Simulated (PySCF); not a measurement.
**Quadrupolar nuclei of `COB(C[AsH2])OC` in NMR**

Species: C₃H₁₀AsBO₂.
Z-matrix (Å and degrees, PBE0-D3(BJ)/def2-SVP geometry), rows numbered from 1:
```
C 
O   1  1.4046
B   2  1.3579  1  123.70
C   3  1.5788  2  118.03  1   179.43
As  4  1.9777  3  112.04  2    -1.10
O   3  1.3629  2  118.11  1    -0.76
C   6  1.3988  3  124.14  2   178.54
H   1  1.1010  2  109.05  3   128.72
H   1  1.1001  2  111.91  3     7.77
H   1  1.1017  2  109.60  3  -113.16
H   4  1.1039  3  109.63  2  -119.89
H   4  1.1017  3  110.85  2   123.34
H   5  1.5316  4   95.67  3   162.15
H   5  1.5248  4   95.72  3    69.68
H   7  1.1034  6  111.01  3   -87.20
H   7  1.1002  6  108.69  3   154.15
H   7  1.1025  6  112.51  3    34.20
```

Computed at PBE0/pcSseg-1 (PySCF, non-relativistic):

```csv
atom,environment,nucleus,spin I,Q (b),CQ = χzz (MHz),η
O2,boron-bound oxygen,17O,5/2,-0.0256,-9.612,0.022
B3,three-coordinate boron,11B,3/2,0.04059,3.168,0.381
As5,arsenic bonded to C and 2 H,75As,3/2,0.314,-196.72,0.124
O6,boron-bound oxygen,17O,5/2,-0.0256,-9.896,0.074
```

Question: Recover the principal values of the field gradient from CQ = 234.96 MHz × Q × Vzz, η = (Vxx − Vyy)/Vzz and a zero trace.

Answer: The tensor is traceless, so η fixes the two smaller values:

```json
{"atom": "O2", "Vxx (au)": "-0.781", "Vyy (au)": "-0.817", "Vzz (au)": "1.598", "Vzz (10²¹ V/m²)": "15.53"}
{"atom": "B3", "Vxx (au)": "-0.103", "Vyy (au)": "-0.229", "Vzz (au)": "0.332", "Vzz (10²¹ V/m²)": "3.23"}
{"atom": "As5", "Vxx (au)": "1.168", "Vyy (au)": "1.499", "Vzz (au)": "-2.666", "Vzz (10²¹ V/m²)": "-25.91"}
{"atom": "O6", "Vxx (au)": "-0.762", "Vyy (au)": "-0.883", "Vzz (au)": "1.645", "Vzz (10²¹ V/m²)": "15.99"}
```

Question: Give the quadrupolar product PQ = |CQ|√(1 + η²/3), the quadrupolar frequency νQ = 3|CQ|/[2I(2I − 1)] and the Larmor frequency ν0 = |g| × 7.62259 MHz/T × B at 11.75 T, with g(17O) = −0.75752, g(11B) = 1.79243, g(75As) = 0.95965.

Answer: 
```json
{"atom": "O2", "PQ (MHz)": "9.613", "νQ (MHz)": "1.442", "ν0 (MHz)": "67.85", "νQ/ν0": "0.021"}
{"atom": "B3", "PQ (MHz)": "3.244", "νQ (MHz)": "1.584", "ν0 (MHz)": "160.54", "νQ/ν0": "0.010"}
{"atom": "As5", "PQ (MHz)": "197.2", "νQ (MHz)": "98.36", "ν0 (MHz)": "85.95", "νQ/ν0": "1.144"}
{"atom": "O6", "PQ (MHz)": "9.905", "νQ (MHz)": "1.484", "ν0 (MHz)": "67.85", "νQ/ν0": "0.022"}
```

For O2: PQ = 9.612 × 1.0001, νQ = 9.612 × 0.1500, ν0 = 5.7742 MHz/T × 11.75 T.

For As5 νQ isn't small against ν0, so the high-field expansions of solid-state NMR fail there at this field.

Question: Second-order quadrupolar shift of the central transition's centre of gravity (half-integer spins, νQ < ν0/10) at 11.75, 14.1 and 18.8 T.

Answer: δ = −(3/40)(PQ/ν0)² [I(I + 1) − 3/4]/[I²(2I − 1)²], in ppm:

```tsv
site	11.75 T	14.1 T	18.8 T
17O at O2	-120	-83.6	-47.1
11B at B3	-10.2	-7.09	-3.99
17O at O6	-128	-88.8	-50
```

Question: Quadrupolar 1/T1 and linewidth for τc = 15 ps (extreme narrowing, isotropic tumbling)?

Answer: 1/T1 = 1/T2 = (3π²/10)(2I + 3)/[I²(2I − 1)] × PQ² × τc; the width is 1/(πT2).

```json
{"site": "17O at O2", "spin factor (2I + 3)/[I²(2I − 1)]": "0.320", "1/T1 (s⁻¹)": "1310", "T1 (ms)": "0.761", "linewidth (Hz)": "418"}
{"site": "11B at B3", "spin factor (2I + 3)/[I²(2I − 1)]": "1.333", "1/T1 (s⁻¹)": "623", "T1 (ms)": "1.6", "linewidth (Hz)": "198"}
{"site": "75As at As5", "spin factor (2I + 3)/[I²(2I − 1)]": "1.333", "1/T1 (s⁻¹)": "2.3e+06", "T1 (ms)": "0.000434", "linewidth (Hz)": "733000"}
{"site": "17O at O6", "spin factor (2I + 3)/[I²(2I − 1)]": "0.320", "1/T1 (s⁻¹)": "1390", "T1 (ms)": "0.717", "linewidth (Hz)": "444"}
```

Isolated species at its PBE0-D3(BJ)/def2-SVP geometry (one conformer only). The calculation is non-relativistic, for arsenic too. A larger basis could move these couplings by a tenth or more.

These values come from a run that also computed NMR shieldings. Time: 28 s of wall time; peak memory 0.98 GiB. Hardware: an Arm Neoverse V1 with one thread, shared host with 64 logical CPUs at a one-minute load of 11.
